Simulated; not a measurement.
Results of a calculation; reference values are marked as such.
Sc IV, 18 electrons, occupied as [Ne] 3s2 3p5.5 4s0.5 (fractional occupations, a model configuration).

Code: a radial shooting solver on a logarithmic mesh with Libxc functionals. Model: scalar-relativistic Kohn-Sham, XLYP, spin-polarised, spherical densities, point nucleus; open shells are filled with parallel spins first.

Energy parts (Ry):
| part | energy |
|---|---|
| total | -1524.23344 |
| kinetic | 1536.04212 |
| electron-nucleus | -3571.64566 |
| Hartree | 587.92825 |
| exchange-correlation | -76.55815 |

Orbitals (lengths in bohr, moments of r in powers of bohr; <r^-3> diverges for s and p1/2):
| orbital | occ. | eigenvalue (Ry) | <r^2> | <r^-3> |
|---|---|---|---|---|
| 1s up | 1 | -326.2615 | 0.007174 | - |
| 1s down | 1 | -326.2461 | 0.007173 | - |
| 2s up | 1 | -37.73314 | 0.1396 | - |
| 2s down | 1 | -37.72038 | 0.1396 | - |
| 2p up | 3 | -31.42183 | 0.1168 | 223.9 |
| 2p down | 3 | -31.40414 | 0.1168 | 223.9 |
| 3s up | 1 | -6.66823 | 1.255 | - |
| 3s down | 1 | -6.60513 | 1.258 | - |
| 3p up | 3 | -5.05375 | 1.446 | 27.38 |
| 3p down | 2.5 | -4.99310 | 1.453 | 27.30 |
| 4s up | 0.5 | -1.99493 | 8.053 | - |
| 4s down | 0 | -1.97026 | 7.952 | - |

The highest occupied level is 4s up at -27.142 eV. The density falls to 0.001 e/bohr^3 at r = 3.40 bohr. Summed over all electrons, <r^2> = 15.51 bohr^2, which gives a Langevin (diamagnetic) susceptibility term of -12.3 x 10^-6 cm^3/mol.

The calculation behind this took 0.19 s of wall time on one thread (processor not recorded).
